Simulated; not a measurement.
The numbers below are computed, except where a source is named.
Correlation energies from several functionals, in hartree. Species: Cr17+ [He] 2s2 2p3; H 1s1. Level of theory: non-relativistic Kohn-Sham, PBE, spin-polarised, spherical densities, point nucleus (a radial shooting solver on a logarithmic mesh with Libxc functionals). Every spin shell is full or empty, so the densities are truly spherical. Functionals are evaluated on that one density, not self-consistently.

| functional | Cr17+ | H |
|---|---|---|
| PW92 | -0.69337 | -0.021956 |
| VWN5 | -0.69648 | -0.021915 |
| Chachiyo | -0.67295 | -0.021983 |
| PBEsol | -0.27232 | -0.0076592 |
| P86 | -0.32930 | -0.0023858 |
| AM05 | -0.62179 | -0.019181 |
| OP (B88) | -0.27727 | 0 |
| SCAN | -0.22847 | 0 |

Of two timed runs behind this, the shorter needed 0.05 s of wall time and the longer 0.08 s, on one thread (processor not recorded).
